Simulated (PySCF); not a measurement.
Isomers of C5H12GaN, from PBE0-D3(BJ)/def2-SVP geometry optimisation, gas phase (PySCF 2.14.0). One conformer each, no zero-point energy, no frequencies.

Problem. Which is lower in electronic energy at this level?
A. `CC#[N]->[Ga]([CH3])([CH3])[CH3]` (Ga(NCMe)Me3): A = 2538, B = 908.7, C = 906.9 MHz, dipole 7.05 D
B. `C[N+]#[C-]->[Ga]([CH3])([CH3])[CH3]` (Ga(CNMe)Me3): A = 2546, B = 896.9, C = 895.8 MHz, dipole 7.10 D

Solution. A. That is `CC#[N]->[Ga]([CH3])([CH3])[CH3]` (Ga(NCMe)Me3), 20.2 kcal/mol below the other.

```json
{"SMILES": "CC#[N]->[Ga]([CH3])([CH3])[CH3]", "mapped SMILES": "–", "E (Eh)": "-2176.37846", "relative (kcal/mol)": "0.0", "relative (kJ/mol)": "0.0", "dipole (D)": "7.05"}
{"SMILES": "C[N+]#[C-]->[Ga]([CH3])([CH3])[CH3]", "mapped SMILES": "–", "E (Eh)": "-2176.34622", "relative (kcal/mol)": "20.2", "relative (kJ/mol)": "84.7", "dipole (D)": "7.10"}
```

Of two timed runs behind this (PBE0-D3(BJ)/def2-SVP geometry optimisation; inputs of 19 atoms), the shorter took 1.9 min of wall time and the longer 5.3 min, on one thread of Arm Neoverse V2 or Intel Xeon at 2.5 GHz. The hosts were shared, so the times are rough.
